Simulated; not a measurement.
All-electron atom: Ra47+ in [Kr] 4d5 (the NIST ground configuration). All-electron calculation, scalar-relativistic Kohn-Sham, LB94 model potential, spin-polarised, spherical densities, finite nucleus; open shells are filled with parallel spins first (spin-orbit coupling, left out, can overturn this in heavy ions); Fermi nuclear charge, rms radius 5.7211 fm. Program: a radial shooting solver on a logarithmic mesh with Libxc functionals.

Radial electron density D(r) = 4 pi r^2 rho(r):

| r (bohr) | D(r) (e/bohr) | spin D(r) |
|---|---|---|
| 0.00117 | 21.68 | -0.000355 |
| 0.001487 | 29.63 | -0.000480 |
| 0.00189 | 39.85 | -0.000636 |
| 0.002384 | 52.08 | -0.000815 |
| 0.00303 | 67.03 | -0.00102 |
| 0.003852 | 83.61 | -0.00122 |
| 0.004897 | 100.3 | -0.00136 |
| 0.006225 | 114.7 | -0.00132 |
| 0.007914 | 123.8 | -0.000784 |
| 0.01006 | 125.4 | 0.00120 |
| 0.01279 | 119.9 | 0.00773 |
| 0.01626 | 112.7 | 0.0285 |
| 0.02067 | 112.6 | 0.0920 |
| 0.02607 | 126.5 | 0.263 |
| 0.03314 | 151.5 | 0.711 |
| 0.04212 | 169.4 | 1.72 |
| 0.05355 | 162.1 | 3.59 |
| 0.06808 | 138.3 | 6.17 |
| 0.08654 | 131.9 | 8.08 |
| 0.11 | 150.3 | 6.87 |
| 0.1399 | 147.3 | 2.24 |
| 0.1778 | 99.59 | 0.195 |
| 0.226 | 61.39 | 7.65 |
| 0.2873 | 60.33 | 18.3 |
| 0.3624 | 50.49 | 18.1 |
| 0.4606 | 21.37 | 8.45 |
| 0.5856 | 3.855 | 1.73 |
| 0.7444 | 0.2525 | 0.131 |
| 0.9464 | 0.004833 | 0.00295 |

D(r) has 4 maxima, at r = 0.00936, 0.0446, 0.123, 0.297 bohr, and minima at 0.0185, 0.0805, 0.251 bohr, inside which lie 1.85, 10.93, 29.46 electrons.

Timing: the calculation behind this needed 0.29 s (wall time) on one thread (processor not recorded).
